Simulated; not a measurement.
Isolated molecules relaxed with PBE0-D4/def2-TZVP; ΔE leaves out vibrations. CCSD(T)/CBS adds triple-zeta CCSD(T) − MP2 to the extrapolated MP2 energy (def2 sets, frozen cores). This one scheme is used for every species. DFT in def2-TZVPP. Scalar relativity is left out up to krypton. Each species was taken in one conformer, which may not be the lowest.

Reaction (hydrogenolysis of a B–Si bond): `[F][Zn][BH][SiH3]` + H₂ → `[BH2][Zn][F]` + SiH₄

| level | ΔE (kJ/mol) |
| --- | --- |
| r2SCAN0-D4 | -27.0 |
| HF/def2-SVP | -61.6 |

Task: What does CCSD(T)/CBS give? (An estimate is asked.)

Result: the program gave: -28.0 kJ/mol. The listed levels differ from it by 1.0, -33.6 kJ/mol.

Largest T1 diagnostic among the species: 0.016.

In def2-TZVPP, CCSD(T) changes the Hartree–Fock value by +28.3 kJ/mol (the triples alone add +5.1 kJ/mol) and MP2 by +27.6 kJ/mol. The D4 term adds +7.4 kJ/mol with B3LYP and +4.0 kJ/mol with PBE0; it sums over pairs of atoms, weighted by their polarisabilities, and B3LYP, whose exchange is more repulsive, gets the larger term. Leaving LDA and LC-ωPBE aside and taking each functional with its dispersion term where it has one, the values, not all of them listed here, spread over 23.9 kJ/mol, from BHLYP-D4 to revPBE-D4. LDA lies +5.0 kJ/mol from PBE without D4.

B3LYP here is the variant with VWN-RPA as its local correlation; programs differ in this.

Wall times of runs on species here (2 to 8 atoms): CCSD(T)/def2-SVP single point (2 runs), 0.1 to 0.15 s each on 2 threads; PBE0-D4/def2-TZVP vibrational analysis (4 runs), 0.15 s to 2.4 min each on 2 to 4 threads. They ran on Arm Neoverse N1 or Arm Neoverse V2 (where recorded). Some hosts were shared with other jobs. The program was a development build.
